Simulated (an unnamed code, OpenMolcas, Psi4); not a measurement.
# How methods differ on CH4FOSi (SMILES [CH2][SiH](O)F)

CH4FOSi: 8 atoms, total charge 0, spin state doublet. SMILES: `[CH2][SiH](O)F`. The coordinates come from a PBE0-D4/def2-TZVP relaxation. This is one conformer, not always the lowest.

Quantity: the vertical ionisation energy (to the singlet cation), in eV. The values are calculated.

```json
{"level": "U-revPBE/def2-SVP", "kind": "GGA", "program": "unnamed code", "value (eV)": "9.66", "CPU time (all runs)": "14 s"}
{"level": "UBLYP/def2-SVP", "kind": "GGA", "program": "OpenMolcas", "value (eV)": "9.46"}
{"level": "U-r2SCAN/def2-SVP", "kind": "meta-GGA", "program": "unnamed code", "value (eV)": "10.03", "CPU time (all runs)": "31 s"}
{"level": "UTPSS/def2-SVP", "kind": "meta-GGA", "program": "OpenMolcas", "value (eV)": "9.73"}
{"level": "UB3LYP/def2-SVP", "kind": "global hybrid", "program": "OpenMolcas", "value (eV)": "9.89"}
{"level": "U-wB97X/def2-SVP", "kind": "range-separated hybrid", "program": "unnamed code", "value (eV)": "10.00", "CPU time (all runs)": "74 s"}
{"level": "UHSE06/def2-SVP", "kind": "range-separated hybrid", "program": "unnamed code", "value (eV)": "10.02", "CPU time (all runs)": "18 s"}
{"level": "UMP2/def2-SVP", "kind": "perturbation theory", "program": "Psi4", "value (eV)": "9.87"}
```

The values span 9.46 to 10.03 eV. The second state's dipole differs much between rows, so they may not all be the same state. CPU times are rough (shared hosts, several kinds of processor).
